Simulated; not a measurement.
Cf2+, 96 electrons, occupied as [Rn] 5f10 (the NIST ground configuration).

Calculated with a radial shooting solver on a logarithmic mesh with Libxc functionals: scalar-relativistic Kohn-Sham, exchange-only LDA, spin-polarised, spherical densities, point nucleus; open shells are filled with parallel spins first (spin-orbit coupling, left out, can overturn this in heavy ions).

Energy parts (eV):
part                   energy
total              -895761.52
kinetic            1087940.19
electron-nucleus  -2298979.65
Hartree             328983.41
exchange            -13705.47

Orbitals (lengths in bohr, moments of r in powers of bohr):
orbital  occ.  eigenvalue (eV)      <r>
1s up       1        -135748.1  0.01237
1s down     1        -135748.1  0.01237
2s up       1        -26024.98  0.05192
2s down     1        -26024.95  0.05192
2p up       3        -21073.16  0.04937
2p down     3        -21073.14  0.04937
3s up       1        -6709.609   0.1342
3s down     1        -6709.102   0.1342
3p up       3        -5357.008   0.1401
3p down     3        -5356.476   0.1401
3d up       5        -4304.344   0.1279
3d down     5        -4303.911   0.1279
4s up       1        -1778.833   0.2888
4s down     1        -1778.452   0.2888
4p up       3        -1338.704   0.3143
4p down     3        -1338.349   0.3142
4d up       5        -938.3405   0.3249
4d down     5        -937.9476   0.3249
4f up       7        -528.0172   0.3158
4f down     7        -527.4721   0.3157
5s up       1        -415.9910   0.5887
5s down     1        -414.2795   0.5880
5p up       3        -275.6965   0.6675
5p down     3        -273.5577   0.6664
5d up       5        -140.2009   0.7741
5d down     5        -137.7228   0.7730
5f up       7         -18.0674    1.177
5f down     3         -15.6725    1.207
6s up       1         -70.5125    1.298
6s down     1         -68.1951    1.305
6p up       3         -38.0256    1.642
6p down     3         -36.3182    1.663
6d up       0         -12.5278    2.679
6d down     0         -11.8241    2.776
7s up       0         -14.7948    3.288
7s down     0         -14.3742    3.344

The highest occupied level is 5f down at -15.672 eV. Spin moment in Bohr magnetons: 4. For comparison, the ionisation energy in NIST's Atomic Spectra Database is 22.4 eV (semi-empirical). In exact Kohn-Sham theory the highest level is minus the ionisation energy, but local and semilocal functionals leave it too shallow, through self-interaction and a potential that decays too fast; potentials with the right tail come closer. Summed over all electrons, <r^2> = 54.40 bohr^2, which gives a Langevin (diamagnetic) susceptibility term of -43.1 x 10^-6 cm^3/mol. The density falls to 0.001 e/bohr^3 at r = 3.59 bohr.

The run behind this took 0.41 s of wall time on one thread (processor not recorded).
